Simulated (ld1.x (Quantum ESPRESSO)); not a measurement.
# Logarithmic derivatives: U, ultrasoft

* Element: uranium
* Generator: ld1.x (Quantum ESPRESSO) 7.5
* Type: ultrasoft
* Functional: PBE
* Relativity: scalar-relativistic
* Frozen core: [Xe] 4f14 5d10
* Valence charge: 14
* Reference configuration: 5f3 6s2 6p6 6d1 7s2 7p0
* Partial waves: 6s (bound): rcut 1.44, rcutus 2.02 bohr; 7s (bound): rcut 1.44, rcutus 2.02 bohr; 6p (bound): rcut 1.84, rcutus 1.94 bohr; 7p (bound, empty): rcut 1.84, rcutus 1.94 bohr; 6d (bound): rcut 2.58, rcutus 2.88 bohr; 6d channel at 0.15 Ry: rcut 2.58, rcutus 2.88 bohr; 5f (bound): rcut 1.20, rcutus 1.40 bohr; 5f channel at 0.35 Ry: rcut 1.20, rcutus 1.40 bohr
* Local potential: all-electron potential smoothed inside 2.42 bohr (lloc = -1)
* Core correction: a·sin(br)/r model core, default radius (core density twice the valence density)
* Augmentation charge: PSQ, radius 1.32 bohr

The phase is arctan(r·u′/u) with u = r·R(r), unwrapped; energies in Ry, scanned from -6 to 5 Ry. A pole is an energy at which the radial function vanishes at the test radius. The pseudo phase is shifted by a multiple of π to meet the all-electron one at the reference energy, and phase errors are pseudo minus all-electron; the curves can meet again beyond the range given. Levels narrower than the energy grid can be missing from the lists of poles.

Problem. For each channel, where are the poles, and over which energies does the pseudopotential scatter like the atom?

Solution.

| channel | radius (bohr) | reference energy (Ry) | poles, all-electron | poles, pseudo | unbroken range about the reference energy with phases within 0.05 rad | phase error 1 Ry above the reference energy (rad) |
| --- | --- | --- | --- | --- | --- | --- |
| s | 3.15 | -0.31 | -3.48, 2.10 | -3.48, 2.03 | below 3.3 | -0.002 |
| p | 3.15 | -0.08 | -1.52, 3.75 | -1.52, 3.73 | the whole range | -0.001 |
| d | 3.15 | -0.17 | 0.73 | 0.73 | below 2.5 | -0.000 |
| f | 3.15 | -0.25 | -0.15, 3.61 | -0.15, 3.62 | the whole range | -0.000 |

Phases in the p channel:

| E (Ry) | all-electron | pseudo |
| --- | --- | --- |
| -6.00 | 1.431 | 1.431 |
| -5.74 | 1.428 | 1.428 |
| -5.48 | 1.423 | 1.423 |
| -5.22 | 1.419 | 1.419 |
| -4.96 | 1.414 | 1.414 |
| -4.70 | 1.408 | 1.408 |
| -4.44 | 1.402 | 1.402 |
| -4.18 | 1.395 | 1.395 |
| -3.92 | 1.387 | 1.387 |
| -3.66 | 1.377 | 1.377 |
| -3.40 | 1.365 | 1.365 |
| -3.14 | 1.350 | 1.350 |
| -2.88 | 1.329 | 1.329 |
| -2.62 | 1.298 | 1.298 |
| -2.36 | 1.244 | 1.244 |
| -2.10 | 1.099 | 1.099 |
| -1.84 | -0.231 | -0.231 |
| -1.58 | -1.520 | -1.520 |
| -1.32 | -1.669 | -1.669 |
| -1.06 | -1.734 | -1.734 |
| -0.80 | -1.782 | -1.782 |
| -0.54 | -1.827 | -1.827 |
| -0.28 | -1.880 | -1.880 |
| -0.02 | -1.948 | -1.948 |
| 0.24 | -2.048 | -2.048 |
| 0.50 | -2.216 | -2.216 |
| 0.76 | -2.539 | -2.540 |
| 1.02 | -3.153 | -3.155 |
| 1.28 | -3.813 | -3.815 |
| 1.54 | -4.181 | -4.182 |
| 1.80 | -4.367 | -4.368 |
| 2.06 | -4.473 | -4.474 |
| 2.32 | -4.542 | -4.543 |
| 2.58 | -4.591 | -4.592 |
| 2.84 | -4.628 | -4.629 |
| 3.10 | -4.657 | -4.658 |
| 3.36 | -4.681 | -4.683 |
| 3.62 | -4.702 | -4.704 |
| 3.88 | -4.722 | -4.723 |
| 4.14 | -4.739 | -4.742 |
| 4.40 | -4.757 | -4.760 |
| 4.66 | -4.775 | -4.778 |
| 4.92 | -4.793 | -4.798 |

Timing: the run behind this took 2.9 s of wall time on one thread (processor not recorded).
